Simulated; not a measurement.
Pu XXXII, 63 electrons, occupied as [Kr] 4d10 4f14 5s2 5p1 (the NIST ground configuration). Method: Dirac Kohn-Sham, PBE, spin-unpolarised, spherical densities, point nucleus; open shells are shared between the two j in proportion to 2j + 1; computed with a radial shooting solver on a logarithmic mesh with Libxc functionals.

Normalised radial functions P(r) = r R(r) (large component), r in bohr:

r           4f5/2
0.000534   0.0000
0.0007903  0.0000
0.00117    0.0000
0.001731   0.0000
0.002562   0.0000
0.003791   0.0000
0.00561    0.0001
0.008303   0.0003
0.01229    0.0011
0.01819    0.0042
0.02691    0.0153
0.04015    0.0542
0.05942    0.1677
0.08794    0.4468
0.1301     0.9674
0.1926     1.5900
0.285      1.8331
0.4218     1.3472
0.6243     0.5442
0.9239     0.0909
1.367      0.0040
2.024      0.0000

4f5/2: eigenvalue -1278.8 eV, 0 radial nodes, <r> = 0.326 bohr, 90 % of the charge inside 0.499 bohr.

The calculation behind this took 0.19 s (wall time) on one thread (processor not recorded).
